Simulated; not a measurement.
**Ge29H36 with surface Ge-H replaced by Ge-F: computed trends**

7 gas-phase species were relaxed and their properties computed with PBE-D3(BJ)/def2-SVP. The same level gave the geometry.

Orbital energies are measured against the vacuum level. The ionisation energy is E(N − 1) − E(N) at the parent's geometry.

A: Ge29H36 nanodot (65 atoms, charge 0, multiplicity 1)
B: Ge29H35(F)1 nanodot, groups spread as far apart as possible (65 atoms, charge 0, multiplicity 1)
C: Ge29H34(F)2 nanodot, groups spread as far apart as possible (65 atoms, charge 0, multiplicity 1)
D: Ge29H32(F)4 nanodot, groups spread as far apart as possible (65 atoms, charge 0, multiplicity 1)
E: Ge29H30(F)6 nanodot, groups spread as far apart as possible (65 atoms, charge 0, multiplicity 1)
F: Ge29H27(F)9 nanodot, groups spread as far apart as possible (65 atoms, charge 0, multiplicity 1)
G: Ge29H24(F)12 nanodot, groups spread as far apart as possible (65 atoms, charge 0, multiplicity 1)

```csv
species,HOMO (eV),LUMO (eV),HOMO–LUMO gap (eV),vertical ionisation energy (Delta-SCF) (eV),dipole moment (D)
A,-5.91,-2.03,3.88,7.20,0.00
B,-5.95,-2.34,3.60,7.26,1.99
C,-5.98,-2.53,3.45,7.31,1.42
D,-6.11,-2.70,3.41,7.40,0.00
E,-6.21,-2.97,3.24,7.49,2.71
F,-6.33,-3.45,2.89,7.64,4.10
G,-6.50,-3.91,2.59,7.77,0.01
```

The HOMO runs from -6.50 eV (G) to -5.91 eV (A), a spread of 0.59 eV. The LUMO runs from -3.91 eV (G) to -2.03 eV (A), a spread of 1.88 eV. The HOMO–LUMO gap runs from 2.59 eV (G) to 3.88 eV (A), a spread of 1.29 eV. The vertical ionisation energy (Delta-SCF) runs from 7.20 eV (A) to 7.77 eV (G), a spread of 0.57 eV. The dipole moment runs from 0.00 D (A) to 4.10 D (F), a spread of 4.10 D. The vertical ionisation energy (Delta-SCF) plus ε(HOMO) averages 1.30 eV, a measure of how far orbital energies of this functional are from removal energies. The fundamental gap (ionisation energy minus electron affinity) exceeds the orbital gap by 2.58 eV on average.

Derived quantity: redistribution energy (mixed species minus the weighted end members), in kcal/mol. Level 1: PBE-D3(BJ)/def2-SVP.

```tsv
case	level 1
6 of 12 monohydride sites: Ge29H30(F)6 nanodot, groups spread as far apart as possible	-5.1
4 of 12 monohydride sites: Ge29H32(F)4 nanodot, groups spread as far apart as possible	-4.7
9 of 12 monohydride sites: Ge29H27(F)9 nanodot, groups spread as far apart as possible	-3.6
2 of 12 monohydride sites: Ge29H34(F)2 nanodot, groups spread as far apart as possible	-2.3
1 of 12 monohydride sites: Ge29H35(F)1 nanodot, groups spread as far apart as possible	-1.2
```

At level 1 the values run from -5.1 to -1.2 kcal/mol.

Limits: lone species in the gas phase, one start for each with no search for lower structures at the DFT level, no frequency check at the DFT level, no zero-point, thermal or spin–orbit terms unless named.

Codes: unnamed code.
